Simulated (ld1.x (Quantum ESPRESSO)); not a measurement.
**PBE RRKJ dataset for Lu, scalar-relativistic all-electron reference.**

ld1.x (Quantum ESPRESSO) 7.5 was run on this input:

```
&input
   title='Lu', zed=71., rel=1, dft='PBE', iswitch=3,
   config='[Xe] 4f14 5d1 6s1 6p0',
   nld=4, rlderiv=2.25, eminld=-7.0, emaxld=5.0, deld=0.02
 /
 &inputp
   pseudotype=2, tm=.false., rho0=0.01, lloc=0,
   nlcc=.false.,
   file_pseudopw='Lu.UPF', file_wfcaegen='ae.wfc', file_wfcncgen='nc.wfc', file_beta='beta', file_chi='chi'
 /
4
5P  2  1   6.00   0.00  1.55  1.55  0.0
5D  3  2   1.00   0.00  2.05  2.05  0.0
4F  4  3  14.00   0.00  0.55  0.55  0.0
5S  1  0   2.00   0.00  0.45  0.45  0.0
 &test
   configts(1)='4f14 5s2 5p6 5d1 6s1 6p0'
 /
```

Command:

```bash
ld1.x < Lu.in > Lu.out
```

Resulting log (shortened: banner, matrices, multipoles, cross overlaps and the repeated all-electron block are left out):

```
[... start of the log left out ...]
     s(2P/2P) =  1.000000  <r> =   0.0729  <r2> =    0.0065  r(max) =   0.0564
     s(3S/3S) =  1.000000  <r> =   0.2126  <r2> =    0.0517  r(max) =   0.1969
     s(3P/3P) =  1.000000  <r> =   0.2123  <r2> =    0.0523  r(max) =   0.1920
     s(4S/4S) =  1.000000  <r> =   0.4779  <r2> =    0.2579  r(max) =   0.4437
     s(4P/4P) =  1.000000  <r> =   0.5078  <r2> =    0.2935  r(max) =   0.4664
     s(3D/3D) =  1.000000  <r> =   0.1925  <r2> =    0.0434  r(max) =   0.1572
     s(5S/5S) =  1.000000  <r> =   1.1713  <r2> =    1.5454  r(max) =   1.0380
     s(5P/5P) =  1.000000  <r> =   1.3930  <r2> =    2.2107  r(max) =   1.1910
     s(4D/4D) =  1.000000  <r> =   0.5475  <r2> =    0.3481  r(max) =   0.4782
     s(4F/4F) =  1.000000  <r> =   0.7237  <r2> =    0.6975  r(max) =   0.4664
     s(5D/5D) =  1.000000  <r> =   2.5014  <r2> =    7.6034  r(max) =   1.7992
     s(6S/6S) =  1.000000  <r> =   3.3570  <r2> =   12.7091  r(max) =   2.9295
     s(6P/6P) =  1.000000  <r> =   4.4197  <r2> =   22.0641  r(max) =   3.8088

     ------------------------ End of All-electron run ------------------------

     --------------------- Generating NC pseudopotential ---------------------

      Generating local pot.: lloc=0, matching radius rcloc =   0.4500

      Wfc   5P  rcut= 1.549  Estimated cut-off energy=       74.39 Ry
      This function has    0 nodes for 0 < r <    1.549

      Wfc   5D  rcut= 2.039  Estimated cut-off energy=       55.52 Ry
      This function has    0 nodes for 0 < r <    2.039

      Wfc   4F  rcut= 0.556  Estimated cut-off energy=      947.55 Ry
      This function has    0 nodes for 0 < r <    0.556
      l=   3 integral=    0.000006313 r(ikk)     0.629594148

 %%%%%%%%%%%%%%%%%%%%%%%%%%%%%%%%%%%%%%%%%%%%%%%%%%%%%%%%%%%%%%%%%%%%%%%%%%%%%%
     Error in routine compute_chi (1):
     chi too large beyond r_c
 %%%%%%%%%%%%%%%%%%%%%%%%%%%%%%%%%%%%%%%%%%%%%%%%%%%%%%%%%%%%%%%%%%%%%%%%%%%%%%

     stopping ...
```

The run stopped because the function χ = (ε − T − V_loc)φ does not vanish beyond the cutoff radius.

The run took about 0.15 s on one core of a shared server CPU.
